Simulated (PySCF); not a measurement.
## Partial charges of In(SeMe2)H3

Species: In(SeMe2)H3, C₂H₉InSe.
Cartesian coordinates in Å at the PBE0-D3(BJ)/def2-SVP level; atoms count from 1:
```
atom  x, y, z in Å
In1    0.5662    0.8099   -2.0303
Se2    0.4901    0.6798    0.8206
C3     0.9531   -1.1982    0.9682
C4    -1.4340    0.4856    0.9635
H5     0.4388   -1.7659    0.1813
H6     0.6839   -1.5688    1.9660
H7     2.0392   -1.2728    0.8259
H8    -1.7939   -0.2058    0.1897
H9    -1.6976    0.1268    1.9671
H10   -1.8693    1.4798    0.7982
H11    2.2899    0.7542   -2.2488
H12   -0.2998    2.3079   -2.2101
H13   -0.3360   -0.6845   -2.1690
```

Density: PBE0/pcSseg-1 (def2-TZVP on In) (PySCF); schemes: Mulliken and ESP-fitted. Isolated species at its PBE0-D3(BJ)/def2-SVP geometry, gas phase. Atoms past krypton carry effective core potentials; spin–orbit coupling is left out. The calculation is non-relativistic apart from the core potentials, for selenium too.

**Question.** Give the atomic charges in each scheme.

**Answer.** In e:

| atom | environment | Mulliken | ESP-fitted |
| --- | --- | --- | --- |
| In1 | indium bonded to Se and 3 H | +0.246 | +0.534 |
| Se2 | selenium bonded to 2 C and In | -0.169 | +0.053 |
| C3 | carbon bonded to Se and 3 H | -0.336 | -0.564 |
| C4 | carbon bonded to Se and 3 H | -0.337 | -0.521 |
| H5 | hydrogen on C3 | +0.171 | +0.200 |
| H6 | hydrogen on C3 | +0.159 | +0.214 |
| H7 | hydrogen on C3 | +0.171 | +0.216 |
| H8 | hydrogen on C4 | +0.171 | +0.183 |
| H9 | hydrogen on C4 | +0.159 | +0.202 |
| H10 | hydrogen on C4 | +0.172 | +0.209 |
| H11 | hydrogen on In1 | -0.131 | -0.236 |
| H12 | hydrogen on In1 | -0.132 | -0.239 |
| H13 | hydrogen on In1 | -0.143 | -0.251 |

Mean size of the charges over all atoms: ESP-fitted 0.279 e, Mulliken 0.192 e. Each set sums to the total charge, 0, to within 0.001 e. The ESP scheme fits charges at the nuclei, held to the total charge, to the electrostatic potential on points at 1.4 to 2.0 times the van der Waals radii.

Lowest charge. All schemes pick atoms of one kind: Mulliken C4 (-0.337); ESP-fitted C3 (-0.564).

Highest charge. All schemes agree: Mulliken In1 (+0.246); ESP-fitted In1 (+0.534).

**Question.** How many electrons does the Mulliken scheme count on Se2?

**Answer.** Z − q = 34 − (-0.169) = 34.169.

**Question.** Sum the charges by element, for elements with more than one atom.

**Answer.** 
```
element  atoms  Mulliken  ESP-fitted
      C      2    -0.673      -1.085
      H      9    +0.596      +0.497
```

Time and hardware: the PBE0/pcSseg-1 In:def2-TZVP NMR shielding run behind this (13 atoms in its input) needed 22 s of wall time on one thread of Arm Neoverse V2, with a peak memory of 0.99 GiB. The host was shared with other jobs, which can slow a run.
